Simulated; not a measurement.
Computed with an electronic-structure code on PBE0-D4/def2-TZVP structures; ΔE is electronic, products minus reactants. CCSD(T)/CBS adds triple-zeta CCSD(T) − MP2 to the extrapolated MP2 energy (def2 sets, frozen cores). DFT in def2-TZVPP. For Br outer-core shells are correlated without core-valence functions, which leaves a few kJ/mol of doubt a bond. Scalar relativity is left out up to krypton. One conformer a species, not always the lowest.

Reaction (ligand exchange at the Si–C bond): `CC1(F)C=C1[SiH3]` + `O[SiH](Br)O[SiH3]` → `[SiH3]O[SiH](Br)O[SiH3]` + `CC1(F)C=C1`

```json
{"species": "`CC1(F)C=C1[SiH3]`", "PBE-D4 energy (Eh)": "-545.55366"}
{"species": "`O[SiH](Br)O[SiH3]`", "PBE-D4 energy (Eh)": "-3306.02792"}
{"species": "`[SiH3]O[SiH](Br)O[SiH3]`", "PBE-D4 energy (Eh)": "-3596.61244"}
{"species": "`CC1(F)C=C1`", "PBE-D4 energy (Eh)": "-254.99439"}
```

Work out ΔE.

ΔE = (-3596.61244) + (-254.99439) − (-545.55366) − (-3306.02792) = -0.02525 Eh = -66.3 kJ/mol. CCSD(T)/CBS gives -82.2 kJ/mol.

Largest T1 diagnostic among the species: 0.011.

From PBE to PBE0 (25 % exact exchange), in def2-TZVPP and without D4, ΔE moves by −6.7 kJ/mol. The D4 term adds −3.3 kJ/mol with B3LYP and −2.0 kJ/mol with PBE0; it sums over pairs of atoms, weighted by their polarisabilities, and B3LYP, whose exchange is more repulsive, gets the larger term.

B3LYP here is the variant with VWN-RPA as its local correlation; programs differ in this.

Wall times of runs on species here (10 to 13 atoms): PBE-D4/def2-TZVPP single point (4 runs), 1.9 to 3.8 s each on 2 to 4 threads, plus one NVIDIA H100 GPU for one of the runs; CCSD(T)/def2-TZVPP single point (4 runs), 6 s to 7.9 min each on 2 to 4 threads, plus one NVIDIA H100 GPU for one of the runs. They ran on various AMD EPYC, Arm Neoverse and Intel Xeon processors. The hosts and some GPUs were shared with other jobs. The program was a development build.
